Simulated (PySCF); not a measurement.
Isomers of C6H6F2 side by side.

PySCF, CAM-B3LYP/def2-SVPD, density fitting, gas phase; each molecule at its own PBE0-D3(BJ)/def2-SVP geometry, one conformer. Singlet excitations by full TDDFT with frozen cores, triplets by Tamm–Dancoff TDDFT and ionisation energies by ΔSCF, from the lowest of the holes tried. 

Torsions of the conformers computed, which needn't be the lowest (atom-mapped SMILES):
- `[CH2:1]=[C:2]([F:3])/[CH:4]=[CH:5]\[CH:6]=[CH:7]/[F:8]`: C1–C2–C4–C5 179°, C4–C5–C6–C7 -179°
- `[CH2:1]=[CH:2]/[CH:3]=[CH:4]\[CH:5]=[C:6]([F:7])[F:8]`: C1–C2–C3–C4 180°, C3–C4–C5–C6 180°
- `[CH2:1]=[CH:2]/[CH:3]=[CH:4]/[CH:5]=[C:6]([F:7])[F:8]`: C1–C2–C3–C4 180°, C3–C4–C5–C6 180°
- `[F:1]/[CH:2]=[C:3]1[CH:4]=[C:5]\1[CH2:6][CH2:7][F:8]`: C4–C5–C6–C7 7°, C5–C6–C7–F8 -59°
- `[CH2:1]=[CH:2]/[C:3]([F:4])=[C:5](/[F:6])[CH:7]=[CH2:8]`: C1–C2–C3–F4 1°, C3–C5–C7–C8 180°
- `[CH3:1][CH2:2][CH:3]=[C:4]1[C:5]([F:6])=[C:7]1[F:8]`: C1–C2–C3–C4 -118°
- `[F:1]/[CH:2]=[C:3]1[CH:4]=[C:5]/1[CH2:6][CH2:7][F:8]`: C4–C5–C6–C7 -138°, C5–C6–C7–F8 66°
- `[CH2:1]=[C:2]([F:3])/[CH:4]=[CH:5]/[CH:6]=[CH:7]\[F:8]`: C1–C2–C4–C5 180°, C4–C5–C6–C7 -179°
- `[CH2:1]=[CH:2]/[C:3]([F:4])=[C:5](\[F:6])[CH:7]=[CH2:8]`: C1–C2–C3–F4 0°, C3–C5–C7–C8 180°
- `[CH2:1]=[C:2]([F:3])/[CH:4]=[CH:5]/[CH:6]=[CH:7]/[F:8]`: C1–C2–C4–C5 179°, C4–C5–C6–C7 179°

The conformers of `FC1(F)C=C[C@@H]2C[C@@H]21` aren't listed.

Reference: `FC1(F)C=C[C@@H]2C[C@@H]21`, with HOMO energy -8.96 eV, LUMO energy 0.56 eV, lowest singlet excitation 6.31 eV, lowest triplet excitation 4.07 eV, mean polarisability 64.5 au and vertical ionisation energy 9.78 eV.

Changes against it:

```json
{"molecule": "FC1=CC[C@H](F)C=C1", "Δ electronic energy (kcal/mol)": "-4.1", "Δ HOMO energy (eV)": "+0.85", "Δ LUMO energy (eV)": "-0.91", "Δ lowest singlet excitation (eV)": "-1.42", "Δ lowest triplet excitation (eV)": "-1.20", "Δ mean polarisability (au)": "+4.7", "Δ vertical ionisation energy (eV)": "-0.88"}
{"molecule": "C=C/C=C\\C=C(F)F", "Δ electronic energy (kcal/mol)": "+14.8", "Δ HOMO energy (eV)": "+1.48", "Δ LUMO energy (eV)": "-0.97", "Δ lowest singlet excitation (eV)": "-1.37", "Δ lowest triplet excitation (eV)": "-1.50", "Δ mean polarisability (au)": "+25.3", "Δ vertical ionisation energy (eV)": "-1.59"}
{"molecule": "C=C/C=C/C=C(F)F", "Δ electronic energy (kcal/mol)": "+13.7", "Δ HOMO energy (eV)": "+1.53", "Δ LUMO energy (eV)": "-0.99", "Δ lowest singlet excitation (eV)": "-1.36", "Δ lowest triplet excitation (eV)": "-1.54", "Δ mean polarisability (au)": "+28.2", "Δ vertical ionisation energy (eV)": "-1.65"}
{"molecule": "C=C/C(F)=C(/F)C=C", "Δ electronic energy (kcal/mol)": "+18.9", "Δ HOMO energy (eV)": "+1.31", "Δ LUMO energy (eV)": "-1.27", "Δ lowest singlet excitation (eV)": "-1.49", "Δ lowest triplet excitation (eV)": "-1.60", "Δ mean polarisability (au)": "+25.8", "Δ vertical ionisation energy (eV)": "-1.42"}
{"molecule": "CCC=C1C(F)=C1F", "Δ electronic energy (kcal/mol)": "+69.2", "Δ HOMO energy (eV)": "+1.61", "Δ LUMO energy (eV)": "-0.05", "Δ lowest singlet excitation (eV)": "-1.56", "Δ lowest triplet excitation (eV)": "+0.03", "Δ mean polarisability (au)": "+9.1", "Δ vertical ionisation energy (eV)": "-1.63"}
{"molecule": "F/C=C1C=C/1CCF", "Δ electronic energy (kcal/mol)": "+54.9", "Δ HOMO energy (eV)": "+1.82", "Δ LUMO energy (eV)": "-0.02", "Δ lowest singlet excitation (eV)": "-1.84", "Δ lowest triplet excitation (eV)": "-0.71", "Δ mean polarisability (au)": "+7.0", "Δ vertical ionisation energy (eV)": "-1.78"}
{"molecule": "FC1=C[C@@H](F)C=CC1", "Δ electronic energy (kcal/mol)": "-5.6", "Δ HOMO energy (eV)": "+0.04", "Δ LUMO energy (eV)": "+0.25", "Δ lowest singlet excitation (eV)": "+0.32", "Δ lowest triplet excitation (eV)": "+0.26", "Δ mean polarisability (au)": "+4.0", "Δ vertical ionisation energy (eV)": "0.00"}
{"molecule": "C=C(F)/C=C/C=C\\F", "Δ electronic energy (kcal/mol)": "+13.9", "Δ HOMO energy (eV)": "+1.33", "Δ LUMO energy (eV)": "-1.25", "Δ lowest singlet excitation (eV)": "-1.45", "Δ lowest triplet excitation (eV)": "-1.57", "Δ mean polarisability (au)": "+27.5", "Δ vertical ionisation energy (eV)": "-1.45"}
{"molecule": "C=C/C(F)=C(\\F)C=C", "Δ electronic energy (kcal/mol)": "+17.5", "Δ HOMO energy (eV)": "+1.36", "Δ LUMO energy (eV)": "-1.39", "Δ lowest singlet excitation (eV)": "-1.63", "Δ lowest triplet excitation (eV)": "-1.71", "Δ mean polarisability (au)": "+28.4", "Δ vertical ionisation energy (eV)": "-1.48"}
{"molecule": "FC1=CCC=C[C@@H]1F", "Δ electronic energy (kcal/mol)": "-3.4", "Δ HOMO energy (eV)": "+0.11", "Δ LUMO energy (eV)": "+0.20", "Δ lowest singlet excitation (eV)": "+0.27", "Δ lowest triplet excitation (eV)": "+0.21", "Δ mean polarisability (au)": "+4.2", "Δ vertical ionisation energy (eV)": "-0.06"}
{"molecule": "C=C(F)/C=C/C=C/F", "Δ electronic energy (kcal/mol)": "+14.1", "Δ HOMO energy (eV)": "+1.34", "Δ LUMO energy (eV)": "-1.19", "Δ lowest singlet excitation (eV)": "-1.38", "Δ lowest triplet excitation (eV)": "-1.53", "Δ mean polarisability (au)": "+27.5", "Δ vertical ionisation energy (eV)": "-1.46"}
```

Rows whose labels were lost:

```tsv
row	Δ electronic energy (kcal/mol)	Δ HOMO energy (eV)	Δ LUMO energy (eV)	Δ lowest singlet excitation (eV)	Δ lowest triplet excitation (eV)	Δ mean polarisability (au)	Δ vertical ionisation energy (eV)
P	-0.5	+1.36	-0.46	-1.53	-1.26	+4.8	-1.37
Q	+15.8	+1.34	-1.25	-1.48	-1.58	+26.0	-1.46
R	+55.0	+1.86	+0.08	-1.81	-0.68	+8.2	-1.83
```

Question: Which row belongs to which of `FC1=C(F)CCC=C1`, `C=C(F)/C=C\C=C/F` and `F/C=C1C=C\1CCF`?

Answer: P = `FC1=C(F)CCC=C1`, Q = `C=C(F)/C=C\C=C/F` and R = `F/C=C1C=C\1CCF`. P and Q are told apart most clearly by the mean polarisability (+4.8 against +26.0 au); P and R are told apart most clearly by the electronic energy (-0.5 against +55.0 kcal/mol); Q and R are told apart most clearly by the electronic energy (+15.8 against +55.0 kcal/mol); Q comes close to the labelled row of `C=C/C(F)=C(/F)C=C` in every column; R comes close to the labelled row of `F/C=C1C=C/1CCF` in every column.

Question: Which row has the smallest HOMO–LUMO gap and which the largest, and does the HOMO or the LUMO shift more there?

Answer: Smallest, counted from the reference: `C=C/C(F)=C(\F)C=C`, -2.75 eV (HOMO +1.36, LUMO -1.39), the larger shift being that of neither alone. Largest: `FC1=C[C@@H](F)C=CC1`, +0.21 eV (HOMO +0.04, LUMO +0.25), the larger shift being that of the LUMO.

Question: Fit a straight line for the change of the LUMO energy against that of the lowest triplet excitation over the labelled rows, and test it on P, Q and R.

Answer: Over the 11 labelled rows the slope is 0.783 eV/eV, the intercept +0.08 eV, r = 0.96 and the standard error 0.19 eV. P: predicted -0.90, computed -0.46 eV; Q: predicted -1.15, computed -1.25 eV; R: predicted -0.45, computed +0.08 eV. The mean miss is 0.36 eV, against 0.52 eV for guessing the labelled rows' mean: the line helps only a little.

Timing: 15 timed runs behind this (TDDFT CAM-B3LYP/def2-SVPD; inputs of 14 atoms) took 54 s to 4.6 min of wall time each (median 2.8 min), on one thread of various AMD EPYC and Arm Neoverse processors. The hosts were shared with other jobs, which can slow a run.
